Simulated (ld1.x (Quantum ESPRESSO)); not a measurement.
## Logarithmic derivatives: palladium (Pd), PAW

palladium (Pd), PAW, made with ld1.x (Quantum ESPRESSO) 7.5 (Wu–Cohen, scalar-relativistic). Core [Kr], reference 4d9.75 5s0 5p0 (charge +0.25). Waves: 5s (bound, empty): rcut 1.80, rcutus 2.10 bohr; 5s channel at 2 Ry: rcut 1.80, rcutus 2.10 bohr; 5p (bound, empty): rcut 2.50, rcutus 3.00 bohr; 5p channel at 0.8 Ry: rcut 2.50, rcutus 3.00 bohr; 4d (bound): rcut 1.20, rcutus 1.60 bohr; 4d channel at -0.05 Ry: rcut 1.20, rcutus 1.60 bohr. Local part: all-electron potential smoothed inside 1.45 bohr (lloc = -2). Core correction: Bessel-smoothed model core inside 0.78 bohr. Augmentation charge: BESSEL, radius 0.95 bohr.

The phase is arctan(r·u′/u) with u = r·R(r), unwrapped; energies in Ry, scanned from -2 to 5 Ry. A pole is an energy at which the radial function vanishes at the test radius. The pseudo phase is shifted by a multiple of π to meet the all-electron one at the reference energy, and phase errors are pseudo minus all-electron; the curves can meet again beyond the range given. Levels narrower than the energy grid can be missing from the lists of poles.

For each channel, where are the poles, and over which energies does the pseudopotential scatter like the atom?

```
channel  radius (bohr)  reference energy (Ry)  poles, all-electron  poles, pseudo  unbroken range about the reference energy with phases within 0.05 rad  phase error 1 Ry above the reference energy (rad)
      s           3.25                  -0.37                 0.56           0.56                                                        the whole range                                             -0.001
      p           3.25                  -0.11                 1.42     1.42, 3.16                                                              below 2.6                                             -0.000
      d           3.25                  -0.47          -0.38, 3.10    -0.38, 3.10                                                        the whole range                                             -0.000
```

The ghost test of this file was not conclusive. Its overlap operator is not positive definite in a basis up to 400 Ry (lowest eigenvalue s -0.14), so the file is unfit for use: the generalised eigenproblem breaks down once the basis is large enough, and its test numbers describe a broken file.

Phases in the s channel:

| E (Ry) | all-electron | pseudo |
| --- | --- | --- |
| -2.00 | 1.303 | 1.302 |
| -1.52 | 1.232 | 1.232 |
| -1.04 | 1.061 | 1.060 |
| -0.56 | 0.193 | 0.193 |
| -0.08 | -1.257 | -1.258 |
| 0.40 | -1.527 | -1.528 |
| 0.88 | -1.638 | -1.639 |
| 1.36 | -1.724 | -1.726 |
| 1.84 | -1.832 | -1.832 |
| 2.32 | -2.055 | -2.054 |
| 2.80 | -2.912 | -2.884 |
| 3.28 | -4.144 | -4.119 |
| 3.76 | -4.454 | -4.440 |
| 4.24 | -4.568 | -4.557 |
| 4.72 | -4.630 | -4.620 |

Cost: the run behind this took 4.4 s (wall time) on one thread (processor not recorded).
